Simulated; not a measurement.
Results of a calculation; reference values are marked as such.
Task: Numerical settings for the lawrencium ion Lr3+, [Rn] 5f14. Code: a radial shooting solver on a logarithmic mesh with Libxc functionals. Model: Dirac Kohn-Sham, LDA (Slater exchange, Perdew-Wang correlation), spin-unpolarised, spherical densities, point nucleus. The defaults (mesh step 0.008 in ln r, mesh end at 40 bohr or more with all orbitals vanishing there, Anderson mixing 0.5 over 9 steps, residual threshold near 1e-9 with the energy settled to 1e-9 hartree or 1e-11 of itself, here a cap of 50 iterations) give E = -37765.550 hartree and 5f7/2 at -36.262 eV in 15 iterations. Run on one thread of a shared host, so times are rough (Arm Neoverse V1): 0.23 s of CPU time, 0.23 s wall, 15 iterations on 2546 mesh points. One setting is changed at a time: mesh step in ln r 0.08; mesh step in ln r 0.012; mesh step in ln r 0.2; mesh end (bohr) 8; mesh end (bohr) 3; residual threshold 0.1; residual threshold 1e-05; mixing 0.05; linear mixing, mixing 0.8; linear mixing, mixing 1; mixing history 3; iteration cap 5. Which runs fail to converge, and which converge to a wrong energy?

Result: Not converged within the cap: mesh step in ln r 0.08; mesh step in ln r 0.2; linear mixing, mixing 0.8; linear mixing, mixing 1; iteration cap 5. Settings that end as converged yet miss the energy by more than 1 mhartree: mesh end (bohr) 3 (+0.387 hartree).
